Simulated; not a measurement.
A set of 12 reactions (ligand exchange), with CCSD(T)/CBS values in kJ/mol:

| reaction | ΔE |
| --- | --- |
| `[CH3][Nb](=[O])([F])[Cl]` + H–F → `[CH3][Nb](=[O])([F])[F]` + HCl | -1.3 |
| `C=C[SiH2]S[SiH3]` + `[AlH2][SH]` → `C=C[SiH2][S][AlH2]` + `[SiH3]S` | 3.4 |
| `F[SiH2]O[SiH](Cl)Cl` + `CN[SiH](O)O` → `CN([SiH2]F)[SiH](O)O` + `O[SiH](Cl)Cl` | 51.1 |
| `[CH3][AlH][SiH2][GaH2]` + H₂Se → `[CH3][AlH][SiH2][SeH]` + `[GaH3]` | -26.4 |
| `N[SiH2]C(O)=[Se]` + `N[Si](O)(F)F` → `N[SiH2]O[Si](N)(F)F` + `OC=[Se]` | -100.3 |
| `CC(C)N([SiH3])C(C)C` + `[CH3][InH][SH]` → `[CH3][InH][S][SiH3]` + `CC(C)NC(C)C` | -31.5 |
| `C[O][W](=[S])(=[S])[Cl]` + HCl → `[S]=[W](=[S])([Cl])[Cl]` + CH₃OH | -7.0 |
| `[SiH3][Se][GaH2]` + `FCS` → `FC[S][GaH2]` + `[SiH3][SeH]` | 23.1 |
| `C[CH2][Ge][SH]` + CH₃OH → `C[CH2][Ge][O]C` + H₂S | 14.5 |
| `OBCB[SiH3]` + `CB(O)S` → `CB(S)O[SiH3]` + `BCBO` | -99.1 |
| `[NH2][AlH][O]C[SiH3]` + `C#C[SeH]` → `C#C[Se][SiH3]` + `C[O][AlH][NH2]` | -82.8 |
| `CC[SiH2][GaH2]` + `B1CN1` → `[GaH2][N]1BC1` + `CC[SiH3]` | -57.9 |

Calculated with an electronic-structure code (gas phase, PBE0-D4/def2-TZVP geometries, no zero-point term in ΔE). CCSD(T)/CBS adds triple-zeta CCSD(T) − MP2 to the extrapolated MP2 energy (def2 sets, frozen cores). This one scheme is used for every species. DFT in def2-TZVPP. B3LYP here is the variant with VWN-RPA as its local correlation; programs differ in this. Elements past krypton have def2 core potentials. For Ga, Ge, In, Nb, Se, W outer-core shells are correlated without core-valence functions, which leaves a few kJ/mol of doubt a bond. Scalar relativity is left out up to krypton. Each species was taken in one conformer, which may not be the lowest.

Problem. Give the mean, mean absolute and largest difference (level minus CCSD(T)/CBS, kJ/mol) for: PBE-D4, r2SCAN-D4, PBE0-D4, ωB97M-V, PBE0, B3LYP, MP2/def2-TZVPP, SCS-MP2/def2-TZVPP, CCSD/def2-TZVPP, CCSD(T)/def2-TZVPP, HF/def2-QZVPP, MP2/def2-QZVPP, MP2/CBS(def2), CCSD/CBS(def2). (Best estimate.)

Solution. The calculation gave: 
```
             level  mean  mean absolute  largest
            PBE-D4   4.7            8.7     24.0
         r2SCAN-D4   1.0            3.8    -11.5
           PBE0-D4   3.4            5.4     16.0
           ωB97M-V  -0.5            3.8    -12.6
              PBE0   2.4            6.1     17.3
             B3LYP  -0.6            3.9    -16.1
    MP2/def2-TZVPP  -2.5            4.9    -12.0
SCS-MP2/def2-TZVPP  -3.5            4.9    -14.1
   CCSD/def2-TZVPP  -0.2            3.4     -7.1
CCSD(T)/def2-TZVPP   0.5            2.9      5.6
     HF/def2-QZVPP  -6.1           12.1     26.2
    MP2/def2-QZVPP  -2.9            5.2    -15.4
     MP2/CBS(def2)  -2.9            5.7    -17.6
    CCSD/CBS(def2)  -0.7            1.7      4.6
```

The largest T1 diagnostic in the set is 0.022, for `[CH3][Nb](=[O])([F])[F]` (customary mark 0.02).

CCSD(T)/CBS is a level of theory with its own doubt, and the functionals carry their triple-zeta basis error, so these figures describe this set and don't rank the functionals.

Wall-clock times of runs on species here (2 to 25 atoms): PBE-D4/def2-TZVPP single point (46 runs), 0.2 to 9.5 s each on 2 to 4 threads, plus one NVIDIA H100 GPU for 5 of the runs; r2SCAN-D4/def2-TZVPP single point (46 runs), 0.45 to 14 s each on 2 to 4 threads, plus one NVIDIA H100 GPU for 5 of the runs; wB97M-V/def2-TZVPP single point (46 runs), 0.55 to 22 s each on 2 to 4 threads, plus one NVIDIA H100 GPU for 5 of the runs; MP2/def2-QZVPP single point (36 runs), 5.5 to 42 s each on 2 to 4 threads, plus one NVIDIA H100 GPU for 5 of the runs; CCSD(T)/def2-QZVPP single point (10 runs), 0.75 s to 8.6 min each on 2 threads, plus one NVIDIA H100 GPU for 2 of the runs; PBE0-D4/def2-TZVP vibrational analysis (36 runs), 1.2 s to 4 min each on 2 to 4 threads, plus one NVIDIA H100 GPU for one of the runs. They ran on various AMD EPYC, Arm Neoverse and Intel Xeon processors (where recorded). Some hosts and some GPUs were shared, so the times are rough. The program was a development build.
